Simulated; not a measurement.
The gradient vanishes at this geometry of B3N (point group C2v).

```xyz
4

B     -0.0167     0.0000     0.0000
N      1.2909     0.0000     0.0000
B     -0.6371     1.5761     0.0000
B     -0.6371    -1.5761     0.0000
```
Charge 0, spin multiplicity 1.

### Question
A frequency calculation with PBE-D3(BJ)/def2-TZVP, restricted as run follows. What does it show?

### Answer
First-order saddle, 74i cm⁻¹. Vibrational wavenumbers (cm⁻¹): 74i, 151, 168, 633, 946, 1598. The lowest imaginary mode moves mainly N2, B3, B4, B1. Stepping along it and relaxing lowers the energy by 2.99 eV: the atoms rearrange to a network that is planar, 4 bonds (3 B with 2 neighbours, 1 N with 2 neighbours), SMILES B1=BN=B1, and the point group is then C2v (minimum). The finite-difference Hessian keeps the D3 coordination weights fixed. The multiplicity was held at 1; other spin states were not compared, and one may lie lower.
